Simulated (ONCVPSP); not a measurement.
**Building the ONCV potential for plutonium (PBE, scalar-relativistic).**

| Property | Result |
| --- | --- |
| Element | Pu |
| Generator | ONCVPSP 4.0.1 |
| Type | optimised norm-conserving Vanderbilt (ONCV) |
| Functional | PBE |
| Relativity | scalar-relativistic |
| Frozen core | [Xe] 4f14 5d10 6s2 |
| Valence charge | 14 |
| Reference configuration | 5f5 6p6 6d1 7s2 |
| Partial waves | 7s: rc 2.75 bohr, ncon 5, nbas 9, qcut 1.9 1/bohr, 2 projectors, debl 0.5 Ha; 6p: rc 2.25 bohr, ncon 4, nbas 9, qcut 6.4 1/bohr, 2 projectors, debl 0.8 Ha; 6d: rc 0.80 bohr, ncon 4, nbas 8, qcut 13.2 1/bohr, 1 projector; 5f: rc 1.80 bohr, ncon 4, nbas 9, qcut 10.2 1/bohr, 2 projectors, debl 3.7 Ha |
| Local potential | polynomial inside 0.75 bohr (lpopt 5, dvloc0 6 Ha) |
| Core correction | none |

All-electron outer shells of the reference configuration (PBE, scalar-relativistic, ld1.x):

| shell | level (eV) | outermost node (bohr) | outermost maximum (bohr) |
| --- | --- | --- | --- |
| 6s | -52.01 | 0.75 | 1.29 |
| 6p | -24.68 | 0.85 | 1.54 |
| 5f | -5.15 | 0.42 | 0.98 |
| 7s | -4.38 | 1.67 | 3.34 |
| 6d | -2.19 | 1.02 | 2.33 |
| 7p | -1.13 | 2.13 | 4.86 |

(1) Does this generation succeed?

Answers

(1) No. ONCVPSP 4.0.1 stopped with "optimize: ERROR ps0norm > uunorm, code will stop": the continuity conditions at rc already need more norm inside rc than the all-electron wave has, so norm conservation cannot be met. The 6d radius of 0.80 bohr lies inside the outermost node of the all-electron wave at 1.02 bohr. It happened in the s channel.

The ONCVPSP run behind this lasted 0.51 s of wall time on one thread (processor not recorded).
